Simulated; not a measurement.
`[SiH3]C[AsH][SiH3]` + H₂ → `[SiH3]C[AsH2]` + SiH₄  (hydrogenolysis of the As–Si bond)

Isolated molecules relaxed with PBE0-D4/def2-TZVP; ΔE leaves out vibrations. CCSD(T)/CBS is the MP2 limit (def2-TZVPP, def2-QZVPP) plus CCSD(T) − MP2 in def2-TZVPP, frozen cores. This one scheme is used for every species. Functionals use def2-TZVPP. B3LYP here is the variant with VWN-RPA as its local correlation; programs differ in this. For As outer-core shells are correlated without core-valence functions, which leaves a few kJ/mol of doubt a bond. Scalar relativity is left out up to krypton. One conformer a species, not always the lowest.

| level | ΔE (kJ/mol) |
| --- | --- |
| B3LYP-D4 | 4.2 |
| MP2/def2-QZVPP | 12.7 |

Q: What does CCSD(T)/CBS give? (Estimate.)

A: the program gave: +7.0 kJ/mol. The listed levels differ from it by -2.8, 5.7 kJ/mol.

Largest T1 diagnostic among the species: 0.011.

From PBE to PBE0 (25 % exact exchange), in def2-TZVPP and without D4, ΔE moves by −3.4 kJ/mol. In def2-TZVPP, CCSD(T) changes the Hartree–Fock value by +26.0 kJ/mol (the triples alone add +5.4 kJ/mol) and MP2 changes it by +34.1 kJ/mol. The D4 term adds +11.7 kJ/mol with B3LYP and +6.6 kJ/mol with PBE0; it sums over pairs of atoms, weighted by their polarisabilities, and B3LYP, whose exchange is more repulsive, gets the larger term.

CCSD(T)/CBS has its own doubt, a few kJ/mol and more with outer-core shells, so smaller differences from it don't rank the levels.

Wall-clock times of runs on species here (2 to 13 atoms): PBE0-D4/def2-TZVPP single point (4 runs), 0.05 to 6 s each on 2 to 4 threads; CCSD(T)/def2-QZVPP single point (2 runs), 0.15 to 12 s each on 2 threads; PBE0-D4/def2-TZVP relaxation (4 runs), 0.15 to 89 s each on 2 to 4 threads; CCSD(T)/def2-TZVPP single point (4 runs), 0.1 s to 6.6 min each on 2 to 4 threads. The processor was Arm Neoverse V1 (where recorded). Some hosts were shared, and the program was a development build.
